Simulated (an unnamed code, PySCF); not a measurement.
Constitutional and geometric isomers with formula CH7NSi2. All species are isolated molecules in the gas phase. One relaxed conformer stands for each flexible species; it need not be the lowest. Strings in code marks are SMILES.

Quantity: vertical ionisation energy (energy after one electron is removed minus that of the parent at the parent's geometry), in eV. The restricted reference of `C/[SiH]=[SiH]/N`, `C/[SiH]=[SiH]\N` and `C=[Si](N)[SiH3]` is unstable towards unrestricted orbitals.

Level 1: PBE-D3(BJ)/def2-TZVP (PySCF)
Level 2: frozen-core MP2/cc-pVTZ // PBE-D3(BJ)/def2-TZVP (unnamed code)
Level 3: minus the HOMO energy of HF/6-31G* // PBE-D3(BJ)/def2-TZVP (PySCF)
Level 4: HF/cc-pVTZ // PBE-D3(BJ)/def2-TZVP (unnamed code)

| species | level 1 | level 2 | level 3 | level 4 |
|---|---|---|---|---|
| `C/[SiH]=[SiH]\N` | 7.14 | 7.18 | 6.90 | ? |
| `C=[Si](N)[SiH3]` | 7.58 | 7.67 | 7.61 | 6.20 |
| `C/[SiH]=[SiH]/N` | 7.12 | ? | ? | 5.99 |

Question: What belongs in the gaps?

Answer: 
- `C/[SiH]=[SiH]\N`, level 4: 6.00
- `C/[SiH]=[SiH]/N`, level 2: 7.17
- `C/[SiH]=[SiH]/N`, level 3: 6.89
